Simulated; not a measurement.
Task: The mean radii <r> (bohr) of the occupied orbitals of an atom or ion are listed with their occupations. Calculated with a radial shooting solver on a logarithmic mesh with Libxc functionals: non-relativistic Kohn-Sham, LB94 model potential, spin-polarised, spherical densities, point nucleus.

| orbital | occ. | <r> |
|---|---|---|
| 1s down | 1 | 0.01466 |
| 1s up | 1 | 0.01466 |
| 2s up | 1 | 0.06039 |
| 2s down | 1 | 0.06041 |
| 2p up | 3 | 0.05082 |
| 2p down | 3 | 0.05085 |
| 3s up | 1 | 0.1405 |
| 3s down | 1 | 0.1404 |
| 3p up | 3 | 0.1318 |

Name the element and its charge. Open shells, if any, are filled with parallel spins first.

Result: Z = 103, lawrencium, charge +88: Lr88+ in [Ne] 3s2 3p3. The 1s radius gives Z: for a bare nucleus <r> = 1.5/Z, 0.01456 bohr for Z = 103, and screening makes it slightly larger (0.01466 here). The occupations add up to 15, and the charge is Z minus that.

Run time: the calculation behind this needed 0.08 s on one thread (processor not recorded).
